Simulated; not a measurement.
Consider the silylene formation by 1,1-elimination: `NC(S)[SiH2]Cl` → `NCS` + `[SiH]Cl`.

Isolated molecules relaxed with PBE0-D4/def2-TZVP; ΔE leaves out vibrations. CCSD(T)/CBS is the MP2 limit (def2-TZVPP, def2-QZVPP) plus CCSD(T) − MP2 in def2-TZVPP, frozen cores. This one scheme is used for every species. DFT in def2-TZVPP. B3LYP here is the variant with VWN-RPA as its local correlation; programs differ in this. Each species was taken in one conformer, which may not be the lowest.

```json
{"level": "B97M-V", "ΔE (eV)": "1.95"}
{"level": "B2PLYP", "ΔE (eV)": "1.89"}
{"level": "B3LYP", "ΔE (eV)": "1.70"}
{"level": "HF/def2-TZVPP", "ΔE (eV)": "1.73"}
```

(1) What does CCSD(T)/CBS give? (Best estimate.)

Largest T1 diagnostic among the species: 0.013.

Answers

(1) The calculation gave: +2.02 eV. The listed levels differ from it by -0.07, -0.13, -0.32, -0.29 eV.

Leaving LDA and LC-ωPBE aside and taking each functional with its dispersion term where it has one, the values, not all of them listed here, spread over 0.39 eV, from BLYP-D4 to r2SCAN0-D4. LDA lies +0.42 eV from PBE without D4. In def2-TZVPP, CCSD(T) changes the Hartree–Fock value by +0.22 eV (the triples alone add +0.05 eV) and MP2 changes it by +0.44 eV.

CCSD(T)/CBS has its own doubt, a few kJ/mol and more with outer-core shells, so smaller differences from it don't rank the levels.

Wall-clock times of runs on species here (3 to 11 atoms): BLYP-D4/def2-TZVPP single point (3 runs), 1.2 to 2.8 s each; r2SCAN0-D4/def2-TZVPP single point (3 runs), 2.3 to 8 s each; PBE0-D4/def2-TZVP relaxation (3 runs), 5.5 to 65 s each; PBE0-D4/def2-TZVP vibrational analysis (3 runs), 11 s to 3.3 min each. They ran on 2 to 4 threads of Arm Neoverse V1 or Arm Neoverse V2 (where recorded). Some hosts were shared, and the program was a development build.
